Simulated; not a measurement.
Cm84+, configuration [Ne] 3s2.

All-electron calculation, non-relativistic Kohn-Sham, LDA (Slater exchange, Perdew-Wang correlation), spin-unpolarised, spherical densities, point nucleus; relativity is left out, which matters for an element this heavy. Program: a radial shooting solver on a logarithmic mesh with Libxc functionals.

Energy parts (hartree):
| part | energy |
|---|---|
| total | -18451.6491 |
| kinetic | 18450.2711 |
| electron-nucleus | -37884.5614 |
| Hartree | 1143.7545 |
| exchange-correlation | -161.1134 |

Orbitals (lengths in bohr, moments of r in powers of bohr; <r^-3> diverges for s and p1/2):
orbital  occ.  eigenvalue (hartree)       <r^4>  <r^-3>      <r^2>  <1/r>
1s          2             -4336.043   2.755e-07       -  0.0003310  95.43
2s          2             -993.3215  0.00003997       -   0.004922  23.00
2p          6             -975.9017  0.00002447   33010   0.003596  22.99
3s          2             -423.5002   0.0009412       -    0.02558  9.906

The highest occupied level is 3s at -11524.0 eV. The density falls to 0.001 e/bohr^3 at r = 0.43 bohr.

Cost: the calculation behind this took 0.04 s (wall time) on one thread (processor not recorded).
